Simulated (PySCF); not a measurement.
Compound: W(CO)6, C₆O₆W (singlet state).
SMILES: `[O+]#[C-]->[W](<-[C-]#[O+])(<-[C-]#[O+])(<-[C-]#[O+])(<-[C-]#[O+])<-[C-]#[O+]`

Level of theory: PBE0-D3(BJ)/def2-SVP geometry optimisation, gas phase, def2 core potentials past Kr (PySCF 2.14.0).

Masses are those of the commonest isotopes; rigid-rotor values at the optimised geometry. 

(1) Give the principal moments of inertia and the rotational constants in GHz.

(2) Classify the top.

Results:

(1) Ia = 866.17, Ib = 867.01, Ic = 868.22 u·Å²; 505379 MHz·u·Å²/I gives 583.5, 582.9 and 582.1 MHz, that is A = 0.5835, B = 0.5829, C = 0.5821 GHz.

(2) A spherical top, as the point group Oh requires three equal moments; the computed ones differ by 0.24 % because the geometry is symmetric only within the optimiser's tolerance.

The point group Oh allows no dipole (computed: 0.01 D), so a rigid rotor has no electric-dipole lines.

Task: Estimate the classical rotational partition function at 10 K, 100 K and 298.15 K.

Result: Point group Oh, symmetry number σ = 24; q = (√π/σ)·√((kT/h)³/(ABC)), k/h = 20836.6 MHz/K: 499 at 10 K, 15800 at 100 K, 81300 at 298.15 K.

Whether it is a minimum is left open (no frequencies). Zero-point vibration and centrifugal distortion are left out.

The PBE0-D3(BJ)/def2-SVP geometry optimisation behind this (13 atoms in its input) took 2.7 min on one thread of Intel Xeon 6975P-C, with a peak memory of 0.96 GiB. The host was shared with other jobs.
